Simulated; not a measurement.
Sm59+, configuration [He] 2s1 (the NIST ground configuration).

Method: non-relativistic Kohn-Sham, TPSS, spin-polarised, spherical densities, point nucleus; open shells are filled with parallel spins first (spin-orbit coupling, left out, can overturn this in heavy ions); meta-GGA in the generalised Kohn-Sham scheme; relativity is left out, which matters for an element this heavy; computed with a radial shooting solver on a logarithmic mesh with Libxc functionals.

Energy parts (hartree):
| part | energy |
|---|---|
| total | -4261.6482 |
| kinetic | 4261.5906 |
| electron-nucleus | -8585.7364 |
| Hartree | 107.0988 |
| exchange-correlation | -44.6011 |

Orbitals (lengths in bohr, moments of r in powers of bohr; r(max) is where P^2 peaks):
| orbital | occ. | eigenvalue (hartree) | <r> | r(max) | <r^2> | <r^4> |
|---|---|---|---|---|---|---|
| 1s up | 1 | -1858.023 | 0.02436 | 0.01620 | 0.0007919 | 1.575e-06 |
| 1s down | 1 | -1857.409 | 0.02436 | 0.01620 | 0.0007919 | 1.574e-06 |
| 2s up | 1 | -452.8993 | 0.09872 | 0.08595 | 0.01137 | 0.0002115 |

The highest occupied level is 2s up at -12324.0 eV. Spin moment in Bohr magnetons: 1. The electron density at the nucleus is 1.591e+05 e/bohr^3. Summed over all electrons, <r^2> = 0.01295 bohr^2, which gives a Langevin (diamagnetic) susceptibility term of -0.0103 x 10^-6 cm^3/mol. The density falls to 0.001 e/bohr^3 at r = 0.34 bohr.

Run time: the calculation behind this took 0.06 s of wall time on one thread (processor not recorded).
